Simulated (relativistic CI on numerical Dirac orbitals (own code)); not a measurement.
**Mc¹⁰²⁺: q coefficients and field-shift factors**

Method of calculation: Dirac-Coulomb-Breit CI, KLI orbitals optimised for each configuration, derivatives by finite differences, unscaled Slater integrals, QED left out (own radial code, finite nucleus).

Configuration list (outside the closed core [Ne]): 3s2 3p, 3s2 3d, 3s 3p2, 3p3, 3s 3p 3d, 3p 3d2, 3s 3d2, 3p2 3d. Levels of other configurations are missing.

With x = (α/α₀)² − 1 an excitation energy changes as ω = ω₀ + qx; K = 2q/ω₀ is the relative enhancement. Terms are leading LS components, so labels can repeat. The field-shift factor is F = δν/δ⟨r²⟩ for the transition from the lowest level.

Lowest level 3s2 3p 2P°_1/2.

| Level | ω₀ (cm⁻¹) | q (cm⁻¹) | F (GHz/fm²) |
| --- | --- | --- | --- |
| 3s 3p2 4P_1/2 | 2829044 | -625100 | -376000 |
| 3s2 3p 2P°_3/2 | 28548028 | 5.326e+07 | -129000 |
| 3s 3p2 4P_3/2 | 30869897 | 5.247e+07 | -492000 |
| 3s 3p2 2D_5/2 | 31140335 | 5.244e+07 | -500000 |
| 3s2 3d 2D_3/2 | 31326411 | 5.279e+07 | -371000 |
| 3s 3p2 2P_1/2 | 31579732 | 5.247e+07 | -501000 |
| 3s2 3d 2D_3/2 | 32039435 | 5.322e+07 | -265000 |
| 3s 3p 3d 4F°_3/2 | 33842234 | 5.26e+07 | -518000 |
| 3s 3p 3d 2F°_5/2 | 34140678 | 5.269e+07 | -499000 |
| 3p3 2P°_3/2 | 34210561 | 5.22e+07 | -731000 |
| 3s 3p 3d 4D°_1/2 | 34604111 | 5.292e+07 | -499000 |
| 3s 3p 3d 2P°_3/2 | 34842267 | 5.265e+07 | -619000 |
| 3s2 3d 2D_5/2 | 36758914 | 5.896e+07 | -127000 |

At this charge energies of transitions that change n are usually good to better than 1 %, and those within a shell (Δn = 0) to a few per cent.

Which transition from the lowest level has the largest |K|?

3s2 3p 2P°_3/2 at 28548028 cm⁻¹, K = 3.73.
